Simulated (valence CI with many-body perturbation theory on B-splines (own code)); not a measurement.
Results of a calculation; reference values are marked as such.
## Ba XXIV: what the settings do

Method: configuration interaction combined with many-body perturbation theory (CI+MBPT): five valence electrons over a frozen Dirac-Fock core [Ar] 3d10, a basis of 6 s, 6 p, 5 d, 3 f, 1 g functions for each j, with the one-electron correlation potential Σ1, the two-electron term Σ2, the three-electron term Σ3, Breit, model QED; selected CI, second order for the rest, scaled by the run's own slope (own B-spline code, finite nucleus).

No measured levels were compared; by estimate levels hold to about 250 cm⁻¹ or 0.2 % of their energy and the worst to 1 %, as in measured heavy ions of charge 2 to 7; those with d or f electrons hold less well. Among the levels kept, up to 640 cm⁻¹ of a level comes from second order outside the variational space, and about a tenth of that is noise between levels of different J, which matters for small intervals.

The reference run has the lowest level (4s^2 4p1/2^2 4p3/2) J=3/2 and an ionisation energy of 754.010 eV. Its largest variational space holds 9968 state functions.

Levels are named by their leading jj configuration (3d3/2^4 stands for four electrons in 3d with j = 3/2), which in mixed levels can hold well under half, so a name can repeat and another be missing. Letters in brackets count levels of one name in rising energy.

Changed runs:
A. scale of Σ1 1 → 0; scale of Σ2 1 → 0; three-electron term on → off
B. core polarisation of operators on → off
C. scale of Σ2 1 → 0
D. highest l in the core sums 6 → 1 (bad on purpose)

Excitation energies of the reference run in cm⁻¹, and shifts in cm⁻¹:

| Level | Reference | A | B | C | D |
| --- | --- | --- | --- | --- | --- |
| (4s^2 4p1/2 4p3/2^2) J=3/2 | 136128 | -1837 | 0 | -840 | -1236 |
| (4s^2 4p1/2 4p3/2^2) J=5/2 | 163486 | -1365 | 0 | -417 | -917 |
| (4s^2 4p1/2 4p3/2^2) J=1/2 | 198960 | -609 | 0 | +214 | -490 |
| (4s^2 4p3/2^3) J=3/2 | 337628 | -2642 | 0 | -777 | -1875 |
| (4s 4p1/2^2 4p3/2^2) J=5/2 | 573192 | -3042 | 0 | -1926 | -2094 |
| (4s 4p1/2^2 4p3/2^2) J=3/2 | 640499 | -1545 | 0 | -409 | -677 |
| (4s 4p1/2^2 4p3/2^2) J=1/2 | 647492 | -1491 | 0 | -354 | -833 |
| (4s 4p1/2 4p3/2^3) J=3/2 [a] | 730927 | -3074 | 0 | -1665 | -1901 |
| (4s^2 4p1/2^2 4d3/2) J=3/2 | 759138 | +745 | 0 | +1144 | +1344 |
| (4s 4p1/2 4p3/2^3) J=5/2 | 772162 | -3085 | 0 | -1205 | -1908 |
| (4s^2 4p1/2^2 4d5/2) J=5/2 | 798842 | +1239 | 0 | +1500 | +1862 |
| (4s 4p1/2 4p3/2^3) J=1/2 | 814546 | -517 | 0 | +1178 | +453 |
| Ionisation energy (eV) | 754.010 | -1.124 | 0 | -0.043 | -1.098 |

No effect on these energies: B.

Timing: 5 timed runs behind this took 24 to 36 s of wall time each (median 34 s), on one thread of Arm Neoverse V2. The hosts were shared, so the times are rough.
